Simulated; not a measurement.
Values are calculated unless marked as measured or tabulated.
Kinetic energies: the exact non-interacting value of the Kohn-Sham orbitals and orbital-free approximations, in hartree. Species: In3+ [Kr] 4d10; Yb [Xe] 4f14 6s2; Mn [Ar] 3d5 4s2; Fr [Rn] 7s1. Code: a radial shooting solver on a logarithmic mesh with Libxc functionals. Model: non-relativistic Kohn-Sham, r2SCAN, spin-polarised, spherical densities, point nucleus; meta-GGA in the generalised Kohn-Sham scheme. Every spin shell is full or empty, so the densities are truly spherical. Functionals are evaluated on that one density, not self-consistently.

functional	In3+	Yb	Mn	Fr
exact	5738.54	13392.0	1150.06	22475.5
Thomas-Fermi	5433.9	12738	1074.1	21470
von Weizsacker	2402.8	4968.3	606.71	7736.9
TF + vW	7836.7	17706	1680.8	29207
TF + vW/5	5914.4	13732	1195.5	23018
Perdew 92	5701.4	13291	1141.7	22332
Thakkar	5707.3	13285	1145.9	22300
Pearson	5686.4	13267	1135.0	22298
DePristo-Kress	5734.5	13359	1149.3	22436

Run times: 4 timed runs behind this needed 0.42 to 0.75 s of wall time each, on one thread (processor not recorded).
